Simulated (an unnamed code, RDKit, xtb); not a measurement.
Molecule: hydrogen fluoride with 1 H2O, H₃OF, net charge 0, singlet state. SMILES: F.O

Atoms: F1, H2, O3, H4, H5. Bonds: F1-H2, O3-H4, O3-H5.

Optimised bond lengths (Å) and angles (degrees) at several levels: GFN-FF with xtb; UFF with RDKit; GFN2-xTB with xtb; PBE/def2-TZVP with the unnamed code; PBE0/def2-TZVP with the unnamed code.

```
coordinate  GFN-FF    UFF  GFN2-xTB  PBE/def2-TZVP  PBE0/def2-TZVP
----------  ------  -----  --------  -------------  --------------
F1-H2        0.943  0.986     0.959          0.957      (withheld)
O3-H4        0.967  0.990     0.961          0.972      (withheld)
H4-O3-H5     106.8  104.5     108.1          105.4      (withheld)
```

Task: Complete the blanks.

Result: 
- F1-H2, PBE0/def2-TZVP: 0.941
- O3-H4, PBE0/def2-TZVP: 0.961
- H4-O3-H5, PBE0/def2-TZVP: 106.2
